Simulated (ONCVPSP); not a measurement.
**Ra (Z = 88): excitation energies, all-electron against ONCV**

Ra (Z = 88), optimised norm-conserving Vanderbilt (ONCV), made with ONCVPSP 4.0.1 (PBE, scalar-relativistic). Core [Xe] 4f14 5d10, reference 6s2 6p6 7s2. Waves: 6s+7s: rc 2.75 bohr, ncon 5, nbas 9, qcut 4.2 1/bohr, 2 projectors; 6p: rc 3.20 bohr, ncon 4, nbas 8, qcut 5.2 1/bohr, 2 projectors, debl 0.9 Ha; d scattering state at 0.35 Ha: rc 2.60 bohr, ncon 5, nbas 9, qcut 3.9 1/bohr, local. Local part: the d channel. Core correction: polynomial model core, fcfact 0.35.

In the d channel the program set the typed energies aside and used 0.050 Ha.

Energies are relative to the spin-unpolarised reference configuration 6s2 6p6 7s2; without spin polarisation the order of configurations can differ from experiment.

| valence configuration | charge | ΔE all-electron (eV) | error AE − PS (meV) |
| --- | --- | --- | --- |
| 6s2 6p6 7s1 | +1 | 5.446 | -1.1 |
| 6s1 6p6 7s2 | +1 | 39.953 | -117 |

What are ΔE and the potential's error for 6s2 6p6 7s0?

ΔE = 15.593 eV all-electron; the error (AE − PS) is -4.2 meV.

What are ΔE and the potential's error for 6s2 6p6 7s1.5?

ΔE = 2.169 eV all-electron; the error (AE − PS) is -0.4 meV.

Levels in the configuration 6s2 6p6 7s1:

```json
{"level": "6s", "all-electron (eV)": "-40.646", "pseudo (eV)": "-40.653"}
{"level": "6p", "all-electron (eV)": "-22.196", "pseudo (eV)": "-22.196"}
{"level": "7s", "all-electron (eV)": "-7.707", "pseudo (eV)": "-7.707"}
```

The ONCVPSP run behind this took 4.8 s of wall time on one thread (processor not recorded).
